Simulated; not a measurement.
Values are calculated unless marked as measured or tabulated.
Ionisation ladder of uranium, from U LXIX to U XCII (ions without a valid solution omitted). Each ion is in the ground configuration listed by NIST, and IE = E(next ion) - E(this ion), with E = 0 for the bare nucleus. Level of theory: scalar-relativistic Kohn-Sham, SCAN, spin-polarised, spherical densities, finite nucleus; open shells are filled with parallel spins first (spin-orbit coupling, left out, can overturn this in heavy ions); meta-GGA in the generalised Kohn-Sham scheme; Fermi nuclear charge, rms radius 5.8571 fm (a radial shooting solver on a logarithmic mesh with Libxc functionals).

U LXIX: configuration [Ar] 3d6; IE, Delta-SCF (eV) 8151.4; -e(HOMO) (eV) 8072.7; HOMO 3d down; <r> HOMO (bohr) 0.131; IE, NIST (eV) 8090; kind theory; error (eV) +61.4
U LXX: configuration [Ar] 3d5; IE, Delta-SCF (eV) 8384.1; -e(HOMO) (eV) 8301.7; HOMO 3d up; <r> HOMO (bohr) 0.130; IE, NIST (eV) 8260; kind theory; error (eV) +124.1
U LXXI: configuration [Ar] 3d4; IE, Delta-SCF (eV) 8559.5; -e(HOMO) (eV) 8476.8; HOMO 3d up; <r> HOMO (bohr) 0.129; IE, NIST (eV) 8650; kind theory; error (eV) -90.5
U LXXII: configuration [Ar] 3d3; IE, Delta-SCF (eV) 8735.1; -e(HOMO) (eV) 8652.3; HOMO 3d up; <r> HOMO (bohr) 0.128; IE, NIST (eV) 8830; kind theory; error (eV) -94.9
U LXXIII: configuration [Ar] 3d2; IE, Delta-SCF (eV) 8910.7; -e(HOMO) (eV) 8827.8; HOMO 3d up; <r> HOMO (bohr) 0.127; IE, NIST (eV) 9030; kind theory; error (eV) -119.3
U LXXIV: configuration [Ar] 3d1; IE, Delta-SCF (eV) 9086.0; -e(HOMO) (eV) 9003.3; HOMO 3d up; <r> HOMO (bohr) 0.127; IE, NIST (eV) 9210; kind theory; error (eV) -124.0
U LXXV: configuration [Ar]; IE, Delta-SCF (eV) 10000.5; -e(HOMO) (eV) 9930.6; HOMO 3p; <r> HOMO (bohr) 0.141; IE, NIST (eV) 9720; kind theory; error (eV) +280.5
U LXXVI: configuration [Ne] 3s2 3p5; IE, Delta-SCF (eV) 10154.4; -e(HOMO) (eV) 10085.4; HOMO 3p down; <r> HOMO (bohr) 0.141; IE, NIST (eV) 9870; kind theory; error (eV) +284.4
U LXXVII: configuration [Ne] 3s2 3p4; IE, Delta-SCF (eV) 10304.6; -e(HOMO) (eV) 10237.4; HOMO 3p down; <r> HOMO (bohr) 0.140; IE, NIST (eV) 10040; kind theory; error (eV) +264.6
U LXXVIII: configuration [Ne] 3s2 3p3; IE, Delta-SCF (eV) 10519.9; -e(HOMO) (eV) 10447.5; HOMO 3p up; <r> HOMO (bohr) 0.140; IE, NIST (eV) 10200; kind theory; error (eV) +319.9
U LXXXIII: configuration [Ne]; IE, Delta-SCF (eV) 26323; -e(HOMO) (eV) 26127; HOMO 2p; <r> HOMO (bohr) 0.0524; IE, NIST (eV) 25260; kind theory; error (eV) +1063.1
U LXXXIV: configuration [He] 2s2 2p5; IE, Delta-SCF (eV) 26742; -e(HOMO) (eV) 26548; HOMO 2p down; <r> HOMO (bohr) 0.0522; IE, NIST (eV) 25680; kind theory; error (eV) +1062.2
U LXXXV: configuration [He] 2s2 2p4; IE, Delta-SCF (eV) 27147; -e(HOMO) (eV) 26960; HOMO 2p down; <r> HOMO (bohr) 0.0520; IE, NIST (eV) 26150; kind theory; error (eV) +997.3
U LXXXVIII: configuration [He] 2s2 2p1; IE, Delta-SCF (eV) 28590; -e(HOMO) (eV) 28394; HOMO 2p up; <r> HOMO (bohr) 0.0511; IE, NIST (eV) 31640; kind theory; error (eV) -3050.4
U XCI: configuration [He]; IE, Delta-SCF (eV) 130182; -e(HOMO) (eV) 129553; HOMO 1s; <r> HOMO (bohr) 0.0136; IE, NIST (eV) 129570; kind theory; error (eV) +612.5
U XCII: configuration 1s1; IE, Delta-SCF (eV) 132109; -e(HOMO) (eV) 131474; HOMO 1s up; <r> HOMO (bohr) 0.0135; IE, NIST (eV) 131816.2; kind theory; error (eV) +293.1

Reference values: NIST Atomic Spectra Database (exp. = measured, semi-emp. = semi-empirical, theory = theoretical value adopted there). Errors are taken from the NIST values before rounding. The ionisation energy per charge of the ion left behind rises most, in proportion, at U XCI ([He]), from 324.88 to 1430.6 eV. Open shells are spherical and high-spin; term and fine-structure splittings are not resolved. Spin-orbit splitting is averaged out at the scalar-relativistic level.

Cost: 20 timed runs behind this took 0.11 to 0.79 s of wall time each (median 0.16 s), on one thread (processor not recorded).
